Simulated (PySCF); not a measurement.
Compound: C7H8O.
Numbering: `[CH3:1]/[CH:2]=[CH:3]\[c:4]1[cH:5][cH:6][o:7][cH:8]1`

Geometry (GFN2-xTB, Å), atoms numbered from 1 in this order:
```
atom  x, y, z in Å
C1     2.2549    0.6791    0.5780
C2     1.8296   -0.6568    0.0641
C3     0.5763   -1.0519   -0.1575
C4    -0.6463   -0.3054    0.0408
C5    -1.9478   -0.8260   -0.2416
C6    -2.8315    0.1541    0.0674
O7    -2.1890    1.2446    0.5199
C8    -0.8741    0.9660    0.5028
H9     1.8319    0.8612    1.5657
H10    1.9083    1.4717   -0.0846
H11    3.3376    0.7372    0.6501
H12    2.6269   -1.3578   -0.1430
H13    0.4140   -2.0534   -0.5346
H14   -2.1735   -1.8010   -0.6228
H15   -3.9010    0.2016    0.0138
H16   -0.2239    1.7459    0.8400
```

Probes without a nucleus sit at each ring's centroid and 1 Å off its mean plane on both sides; NICS is minus the shielding there, NICSzz its component along the normal. Level: GIAO PBE0/pcSseg-1 (PySCF, non-relativistic, gas phase) on the GFN2-xTB geometry, one conformer.

Ring bond lengths (Å), with Mayer bond orders in brackets: C4–C5 1.430 (1.24), C5–C6 1.355 (1.61), C6–O7 1.344 (1.08), O7–C8 1.344 (1.06), C8–C4 1.372 (1.53).

Task: Give the NICS values of each ring in ppm.

Result: 
```csv
ring,type,NICS(0),"NICS(1), two faces","NICS(1)zz, two faces",rms pucker (Å),"centre to ring atoms, mean (Å)"
C4–C5–C6–O7–C8,5-membered ring with O; formal bonds all aromatic,-11.9,-10.2 / -10.2,-26.0 / -26.0,0.00,1.16
```

Task: What can be read from them?

Result: 
- C4–C5–C6–O7–C8: mean NICS(1)zz -26.0 ppm, shielded. For a flat ring without four-coordinate atoms the NICS criterion counts such a value as aromatic.

Task: What does the geometric index give? HOMA = 1 − mean of α(R − Ropt)² over the ring bonds, with Krygowski's 1993 parameters (CC: Ropt 1.388 Å, α 257.7 Å⁻²; CO: Ropt 1.265 Å, α 157.38 Å⁻²).

Result: 
- C4–C5–C6–O7–C8: HOMA 0.45; the largest term is that of O7–C8, α(R − Ropt)² = 0.99.

Task: Give the inner angles of the rings and the Hirshfeld charges of the ring atoms.

Result: 
- C4–C5–C6–O7–C8: C4 104.6° (-0.037 e), C5 106.6° (-0.091 e), C6 110.6° (+0.004 e), O7 107.2° (-0.062 e), C8 111.0° (+0.006 e); sum 540.0° against 540° for a flat convex ring.

Task: How shielded are the nuclei of the rings and their hydrogens (means over atoms taken as equivalent)?

Result: 
| atoms | environment | σ isotropic (ppm) | principal values of the symmetric part, first atom (ppm) |
| --- | --- | --- | --- |
| C4 | substituted aromatic carbon | 56.4 | -18.7, 36.2, 151.6 |
| C5 | aromatic CH carbon | 67.3 | -19.1, 72.1, 148.8 |
| C6 | aromatic CH next to a ring oxygen | 39.9 | -39.7, 49.0, 110.4 |
| O7 | furan-type oxygen | 32.2 | -100.9, -52.9, 250.4 |
| C8 | aromatic CH next to a ring oxygen | 41.9 | -18.7, 36.1, 108.2 |
| H14 | aromatic hydrogen | 25.10 | 23.1, 25.5, 26.8 |
| H15 | aromatic hydrogen | 24.22 | 21.4, 25.4, 25.9 |
| H16 | aromatic hydrogen | 24.17 | 19.8, 23.9, 28.7 |

Hardware: one thread, Arm Neoverse N1 (aarch64), shared host. Cost: 35 s wall, 0.80 GiB resident at most. This is the whole shielding run at PBE0/pcSseg-1, SCF included.
